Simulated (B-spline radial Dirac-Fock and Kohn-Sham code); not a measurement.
## How the binding energies of Pa⁵²⁺ add up

System: Pa⁵²⁺ in the configuration 1s2 2s2 2p6 3s2 3p6 3d10 4s2 4p6 4d3; nuclear rms radius 5.6995 fm (A = 231).

Model: ΔSCF Dirac-Fock with Breit, self-energy and vacuum polarisation, finite nucleus, configuration average. Program: a radial atomic solver. The model has no electron correlation. Energies are counted from the vacuum level.

All terms are in eV, carry their sign (relaxation lowers the binding energy) and add up to the binding energy; ⟨r⟩ is the mean radius of the orbital in the initial state.

```tsv
subshell	−ε (Koopmans)	relaxation	Breit	self-energy	vacuum polarisation	binding energy	⟨r⟩ (bohr)
K	116150.2	-67.46	-464.74	-326.54	80.28	115371.7	0.014
L1	24009.5	-27.47	-58.62	-53.03	12.53	23883.0	0.057
L2	23217.4	-32.83	-95.39	-4.36	1.40	23086.2	0.047
L3	19583.9	-27.38	-52.03	-4.84	-0.38	19499.3	0.057
M1	8068.6	-7.03	-12.67	-12.80	3.00	8039.1	0.148
M2	7717.2	-8.04	-20.49	-1.39	0.37	7687.6	0.139
M3	6848.9	-6.47	-10.82	-1.34	-0.12	6830.1	0.156
M4	6303.3	-8.61	-9.31	0.80	-0.13	6286.1	0.135
M5	6126.5	-7.97	-6.37	0.35	-0.13	6112.4	0.140
N1	3725.5	-1.05	-4.07	-4.12	0.97	3717.3	0.299
N2	3559.6	-1.19	-6.41	-0.44	0.12	3551.7	0.295
N3	3277.9	-0.95	-3.34	-0.44	-0.04	3273.1	0.320
N4,5	3011.3	-1.04	-2.12	0.16	-0.04	3008.3	0.314
```

For the deepest level, K (1s), the Breit terms make up -0.403 % of the binding energy, QED -0.213 % and orbital relaxation -0.058 %.

Spin-orbit splittings: 2p 3587.0 eV, 3p 857.5 eV, 3d 173.7 eV, 4p 278.6 eV.

Going to the tabulated ground configuration of the next ion removes an electron from N4,5 (4d), computed at 3008.3 eV. NIST lists 3040 ± 4 eV as the ionisation energy of this species (theoretical), +31.73 eV from the computed value. Where a p, d or f shell is open in either ion the computed value averages over both j values and all terms, while the table refers to the lowest levels; that difference holds spin-orbit splitting (largest in heavy or highly charged ions), term energies where several electrons share open shells, and correlation, and it can reach 10 % or more.
